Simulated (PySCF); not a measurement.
Ga(F)(Br)(Me) (CH3BrFGa), SMILES [Ga]([CH3])([F])[Br]. Atoms are numbered in the order given.

```xyz
7

Ga     0.0608     0.7470     0.0000
F      1.7298     1.3037     0.0000
Br    -0.1145    -1.5432     0.0000
C     -1.4051     2.0400     0.0000
H     -2.3761     1.5273     0.0000
H     -1.3189     2.6770     0.8932
H     -1.3189     2.6770    -0.8932
```
Charge 0, spin multiplicity 1.

Coordinates come from a B3LYP-D3(BJ)/def2-SVP optimisation.

Method: PBE/def2-TZVP (PySCF).

ESP charges are fitted to the potential on shells at 1.4 to 2.0 van der Waals radii. Atomic charges (e):

```
atom  Löwdin    IAO  Mulliken  meta-Löwdin  ESP fit
----  ------  -----  --------  -----------  -------
Ga1    -0.04   0.92      0.61         0.81     0.74
F2     -0.10  -0.50     -0.33        -0.47    -0.38
Br3     0.18  -0.23     -0.25        -0.23    -0.24
C4     -0.48  -0.73     -0.49        -0.56    -0.66
H5      0.14   0.18      0.16         0.15     0.15
H6      0.15   0.18      0.16         0.15     0.20
H7      0.15   0.18      0.16         0.15     0.20
```
